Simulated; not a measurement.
Reactions of CH8AlClSi2 (`[AlH2][SiH]([SiH3])CCl`).

Computed with an electronic-structure code on PBE0-D4/def2-TZVP structures; ΔE is electronic, products minus reactants. CCSD(T)/CBS adds triple-zeta CCSD(T) − MP2 to the extrapolated MP2 energy (def2 sets, frozen cores). This one scheme is used for every species. Each species was taken in one conformer, which may not be the lowest. Close contacts that the SMILES don't draw, and that count in the energies: Cl···Al 2.56 Å in `[AlH2][SiH]([SiH3])CCl`.

(1) Order these by ΔE at CCSD(T)/CBS, lowest first. (Estimate.)
A. `[AlH2][SiH]([SiH3])CCl` + propane → `CC(C)CCl` + `[AlH2][SiH2][SiH3]`
B. `[AlH2][SiH]([SiH3])CCl` + `C#CN` → `N[SiH]([AlH2])[SiH3]` + `C#CCCl`
C. `[AlH2][SiH]([SiH3])CCl` + `COB(C)N` → `CO[B](C)[AlH2]` + `N[SiH]([SiH3])CCl`
D. `[AlH2][SiH]([SiH3])CCl` + HCl → `[AlH2][SiH]([SiH3])Cl` + `CCl`
E. `[AlH2][SiH]([SiH3])CCl` + NH₃ → `N[SiH]([SiH3])CCl` + `[AlH3]`
F. `[AlH2][SiH]([SiH3])CCl` + `C[SiH](N)O` → `C[SiH](N)[AlH2]` + `O[SiH]([SiH3])CCl`
G. `[AlH2][SiH]([SiH3])CCl` + `O[SiH2]O` → `O[SiH2][O][AlH2]` + `[SiH3][SiH2]CCl`

Largest T1 diagnostic: 0.013, for `[AlH2][SiH2][SiH3]`.

Answers

(1) G (-131.9 kJ/mol), D (-77.9 kJ/mol), B (-42.9 kJ/mol), E (-11.8 kJ/mol), A (+29.8 kJ/mol), F (+66.5 kJ/mol), C (+132.2 kJ/mol).

Wall times of runs on species here: PBE0-D4/def2-TZVP vibrational analysis (14 runs), 1.5 s to 5 min each. They ran on 2 to 4 threads of various AMD EPYC, Arm Neoverse and Intel Xeon processors (where recorded). Some shared hosts; development build.
